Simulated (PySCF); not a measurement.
## Relativistic effects on the NMR shieldings of Ag(PMe3)Br (C[P](C)(C)->[Ag][Br], C3H9AgBrP)

Geometry:
```csv
atom,x (Å),y (Å),z (Å)
Ag1,-0.171,0.183,-2.565
P2,-0.013,0.009,-0.225
C3,1.315,-1.087,0.387
C4,0.303,1.588,0.641
C5,-1.513,-0.637,0.596
H6,1.331,-1.121,1.488
H7,2.285,-0.724,0.019
H8,1.160,-2.102,-0.007
H9,1.252,2.014,0.285
H10,-0.500,2.301,0.402
H11,0.353,1.444,1.731
H12,-2.368,0.012,0.356
H13,-1.733,-1.644,0.213
H14,-1.384,-0.682,1.689
Br15,-0.351,0.371,-4.966
```

Calculated values (PySCF integrals, density fitting): GIAO shieldings, PBE0/pcSseg-1 (x2c-TZVPall-2c with s functions decontracted on Ag, x2c-TZVPall-2c with s functions decontracted on Br), gas phase, Gaussian nuclear model, PBE0-D3(BJ)/def2-SVP geometry.

Equivalent atoms are averaged.

Isotropic shieldings, spin-free X2C:
| atoms | σ (ppm) |
| --- | --- |
| Ag1 | 3300 |
| Br15 | 2892 |
| C3/C4/C5 | 167.3 |
| H6/H7/H8/H9/H10/H11/H12/H13/H14 | 29.95 |

(1) What does spin–orbit coupling add to each value?

(2) How much does spin–orbit coupling lower the total energy, and what happens to the HOMO–LUMO gap?

Answers

(1) 
```
                          atoms  place against the nearest atom past Zn  spin change  σ, full (ppm)
                            Ag1                                  itself         +752           4052
                           Br15                                  itself         +286           3177
                       C3/C4/C5                            2 bonds away         +1.0          168.3
H6/H7/H8/H9/H10/H11/H12/H13/H14                            3 bonds away         0.00          29.95
```

Spin change: spin–orbit X2C less spin-free X2C; at a heavy nucleus it also holds the spin-dependent field terms, which shield all compounds of the element alike (a few ppm at F already). Among H and C the largest spin change is at C3/C4/C5 (2 bonds away): shielded by 1.0 ppm, so its chemical shift falls against a spin-free estimate.

(2) With screened-nuclear spin–orbit coupling the energy falls by 17.1 eV, nearly all of it in the cores of the heavy atoms; the gap goes from 6.00 to 5.80 eV.

Cost: of two timed runs behind this (inputs of 15 atoms), the shorter needed 2.4 min of wall time and the longer 9.4 min, on one thread of Intel Xeon Platinum 8259CL. The hosts were shared with other jobs.
